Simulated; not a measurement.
Here is a job for the program.
Input:
```yaml
crystal:
  periodic: [false, false, false]
  atoms:
    - {symbol: C, position_ang: [-0.11782134, 0.97244023, 0.00402460]}
    - {symbol: C, position_ang: [1.20949826, 1.06784053, 0.01132795]}
    - {symbol: Cl, position_ang: [-0.59700984, -0.85895942, -0.00717248]}
    - {symbol: H, position_ang: [1.97685805, 0.28124257, 0.01154024]}
    - {symbol: H, position_ang: [1.62224777, 2.07938296, 0.01827654]}
basis:
  gaussian:
    orbitals: cc-pVDZ
hamiltonian:
  xc: {name: wB97X}
total_charge: -1
```

Task: What does this run give for the number of basis functions, total energy?

Result: 
The number of basis functions is 56 and the total energy comes out as -537.5339 Eh.

A gas-phase anion may not be bound at this level; its values then depend on the basis.
